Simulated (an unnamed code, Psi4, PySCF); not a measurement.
C4H9O (SMILES CCCC[O]), doublet, at a GFN2-xTB geometry. Base run: PySCF with REVPBE/6-31G*.

PySCF was given this input:
```python
from pyscf import gto, scf, dft

mol = gto.M(
    atom='''
C     2.344493   -0.098136   -0.000733
C     0.889376   -0.487780   -0.217044
C    -0.045439    0.718397   -0.092046
C    -1.503545    0.274167   -0.253169
O    -2.008586   -0.487512    0.684477
H     2.657768    0.640522   -0.735936
H     2.484026    0.324898    0.991355
H     2.986962   -0.970203   -0.096705
H     0.584432   -1.230517    0.522492
H     0.774275   -0.934764   -1.207846
H     0.081863    1.166146    0.894993
H     0.198527    1.464322   -0.851034
H    -2.147133    1.186995   -0.351872
H    -1.661335   -0.187190   -1.263307
''',
    basis='6-31g*',
    charge=0,
    spin=1,
    verbose=4,
)

mf = dft.UKS(mol)
mf.xc = 'revpbe'
mf.kernel()
```

The same geometry, method and basis name were run in the unnamed code and Psi4 and PySCF, at each program's defaults and at the settings that a row names. The base is PySCF at its defaults. Differences at the defaults can come from grids, fitting, cores and function types together.

```json
[
 {"code and settings": "PySCF, defaults (exact integrals, its default grid, spherical functions)", "ΔE vs base (mEh)": "0.000", "basis functions": "88", "E (Eh)": "-232.91086", "SCF cycles": "16", "dipole (D)": "1.88"},
 {"code and settings": "Psi4, defaults (density fitting with its default set, its default grid, Cartesian functions)", "ΔE vs base (mEh)": "-3.708", "basis functions": "93", "E (Eh)": "-232.91457", "SCF cycles": "12", "dipole (D)": "1.89"},
 {"code and settings": "unnamed code, defaults (factorised integrals, its default grid, Cartesian functions)", "ΔE vs base (mEh)": "-3.612", "basis functions": "93", "E (Eh)": "-232.91447", "SCF cycles": "-", "dipole (D)": "-"},
 {"code and settings": "PySCF, density fitting with def2-universal-jkfit", "ΔE vs base (mEh)": "-0.126", "basis functions": "88", "E (Eh)": "-232.91099", "SCF cycles": "16", "dipole (D)": "1.88"},
 {"code and settings": "PySCF, fine grid", "ΔE vs base (mEh)": "-0.006", "basis functions": "88", "E (Eh)": "-232.91086", "SCF cycles": "16", "dipole (D)": "1.88"},
 {"code and settings": "Psi4, exact integrals, spherical functions, fine grid", "ΔE vs base (mEh)": "-0.006", "basis functions": "88", "E (Eh)": "-232.91087", "SCF cycles": "17", "dipole (D)": "1.88"},
 {"code and settings": "unnamed code, high accuracy, Cartesian functions as the basis file defines them", "ΔE vs base (mEh)": "-3.609", "basis functions": "93", "E (Eh)": "-232.91447", "SCF cycles": "-", "dipole (D)": "-"}
]
```

Open shells are given as the SCF converged; they aren't shown to be the lowest states, and a large step between rows can be another state.
